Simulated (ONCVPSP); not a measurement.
Scattering properties, ONCV potential for Li (Z = 3)

ONCVPSP 4.0.1 input, shortened (lines: element, Z, core and valence counts, functional; n l f; lmax; l rc ep ncon nbas qcut; lloc lpopt rc5 dvloc0; l nproj debl; icmod fcfact rcfact), PBE, scalar-relativistic:

```
  Li 3.00    1    1        4      upf
    1    0    2.00
    2    0    1.00
    1
    0    3.45    0.00    3    6    1.90
    1    3.30    0.23    4    8    2.30
    4    4    3.05    0.00
    0    2    0.90
    1    2    2.00
    0    0.00    0.00
```

In the p channel the program set the typed energies aside and used 0.050, 2.050 Ha.

The phase is arctan(r·R′/R) of the radial function R(r), unwrapped; energies in Ha, scanned from -2 to 5 Ha. A pole is an energy at which the radial function vanishes at the test radius. The pseudo phase is shifted by a multiple of π to meet the all-electron one at the reference energy, and phase errors are pseudo minus all-electron; the curves can meet again beyond the range given. Levels narrower than the energy grid can be missing from the lists of poles. Where the grid stepped over a known ghost or core level, its pole and its step of π were put in at the level’s energy.

```
channel  radius (bohr)  reference energy (Ha)      poles, all-electron     poles, pseudo  unbroken range about the reference energy with phases within 0.05 rad  phase error 1 Ha above the reference energy (rad)
      s           3.50                  -0.11  -1.91, 0.26, 1.93, 4.55  0.26, 1.75, 3.32                                                            -1.9 to 1.8                                             -0.003
      p           3.36                   0.05         0.34, 1.81, 4.23  0.35, 1.81, 4.84                                                              below 0.6                                             +0.104
```

Phases in the s channel:

```json
{"E (Ha)": "-1.98", "all-electron": "4.534", "pseudo": "1.393"}
{"E (Ha)": "-1.80", "all-electron": "1.382", "pseudo": "1.381"}
{"E (Ha)": "-1.62", "all-electron": "1.367", "pseudo": "1.367"}
{"E (Ha)": "-1.44", "all-electron": "1.350", "pseudo": "1.350"}
{"E (Ha)": "-1.26", "all-electron": "1.327", "pseudo": "1.327"}
{"E (Ha)": "-1.08", "all-electron": "1.297", "pseudo": "1.297"}
{"E (Ha)": "-0.90", "all-electron": "1.253", "pseudo": "1.253"}
{"E (Ha)": "-0.72", "all-electron": "1.183", "pseudo": "1.183"}
{"E (Ha)": "-0.54", "all-electron": "1.049", "pseudo": "1.048"}
{"E (Ha)": "-0.36", "all-electron": "0.693", "pseudo": "0.692"}
{"E (Ha)": "-0.18", "all-electron": "-0.455", "pseudo": "-0.455"}
{"E (Ha)": "0.00", "all-electron": "-1.250", "pseudo": "-1.250"}
{"E (Ha)": "0.18", "all-electron": "-1.503", "pseudo": "-1.503"}
{"E (Ha)": "0.36", "all-electron": "-1.647", "pseudo": "-1.648"}
{"E (Ha)": "0.54", "all-electron": "-1.799", "pseudo": "-1.800"}
{"E (Ha)": "0.72", "all-electron": "-2.113", "pseudo": "-2.113"}
{"E (Ha)": "0.90", "all-electron": "-3.343", "pseudo": "-3.347"}
{"E (Ha)": "1.08", "all-electron": "-4.259", "pseudo": "-4.269"}
{"E (Ha)": "1.26", "all-electron": "-4.485", "pseudo": "-4.497"}
{"E (Ha)": "1.44", "all-electron": "-4.583", "pseudo": "-4.600"}
{"E (Ha)": "1.62", "all-electron": "-4.642", "pseudo": "-4.669"}
{"E (Ha)": "1.80", "all-electron": "-4.685", "pseudo": "-4.733"}
{"E (Ha)": "1.98", "all-electron": "-4.722", "pseudo": "-4.821"}
{"E (Ha)": "2.16", "all-electron": "-4.759", "pseudo": "-5.081"}
{"E (Ha)": "2.34", "all-electron": "-4.801", "pseudo": "-7.164"}
{"E (Ha)": "2.52", "all-electron": "-4.859", "pseudo": "-7.642"}
{"E (Ha)": "2.70", "all-electron": "-4.960", "pseudo": "-7.741"}
{"E (Ha)": "2.88", "all-electron": "-5.235", "pseudo": "-7.788"}
{"E (Ha)": "3.06", "all-electron": "-6.520", "pseudo": "-7.820"}
{"E (Ha)": "3.24", "all-electron": "-7.428", "pseudo": "-7.844"}
{"E (Ha)": "3.42", "all-electron": "-7.628", "pseudo": "-7.866"}
{"E (Ha)": "3.60", "all-electron": "-7.710", "pseudo": "-7.888"}
{"E (Ha)": "3.78", "all-electron": "-7.756", "pseudo": "-7.911"}
{"E (Ha)": "3.96", "all-electron": "-7.788", "pseudo": "-7.940"}
{"E (Ha)": "4.14", "all-electron": "-7.812", "pseudo": "-7.980"}
{"E (Ha)": "4.32", "all-electron": "-7.832", "pseudo": "-8.048"}
{"E (Ha)": "4.50", "all-electron": "-7.849", "pseudo": "-8.207"}
{"E (Ha)": "4.68", "all-electron": "-7.867", "pseudo": "-8.954"}
{"E (Ha)": "4.86", "all-electron": "-7.884", "pseudo": "-10.472"}
```

Timing: the ONCVPSP run behind this took 3.9 s (wall time) on one thread (processor not recorded).
